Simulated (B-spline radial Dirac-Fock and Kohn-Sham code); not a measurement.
## U⁵³⁺: scattering cross sections and density moments

System: uranium as U⁵³⁺, 1s2 2s2 2p6 3s2 3p6 3d10 4s2 4p6 4d3.

Model: Dirac-Fock densities. Program: an atomic code on a B-spline grid.

```
Sum of ⟨r⟩                          : 6.339 bohr
Sum of ⟨r²⟩                         : 1.604 bohr²
Sum of ⟨1/r⟩                        : 682.70 per bohr
Langevin diamagnetic susceptibility : -1.27 × 10⁻⁶ cm³/mol
Lamb shielding (α²/3)Σ⟨1/r⟩         : 12120 ppm
```

Coherent scattering is the Thomson cross section weighted by f₀², without anomalous dispersion; incoherent scattering is Klein-Nishina weighted by S. The Lamb formula is the non-relativistic shielding expression. Electron correlation is left out. A dash stands where the photon energy is too low for the approximation behind that column; near and below the binding energies the other columns are rough too.

| hν (keV) | coherent (b) | incoherent (b) | incoherent per electron (b) |
| --- | --- | --- | --- |
| 2 | 1004 | – | – |
| 5 | 964.2 | – | – |
| 10 | 844.6 | – | – |
| 17.4793 | 633.7 | 4.161 | 0.107 |
| 30 | 388.7 | 7.308 | 0.187 |
| 200 | 23.78 | 13.20 | 0.338 |
| 500 | 4.575 | 10.59 | 0.272 |
| 1000 | 1.223 | 8.025 | 0.206 |

Incoherent scattering overtakes coherent scattering between 200 and 500 keV.

Values without a named source are computed, but for edge energies of neutral atoms, which are taken from tables.
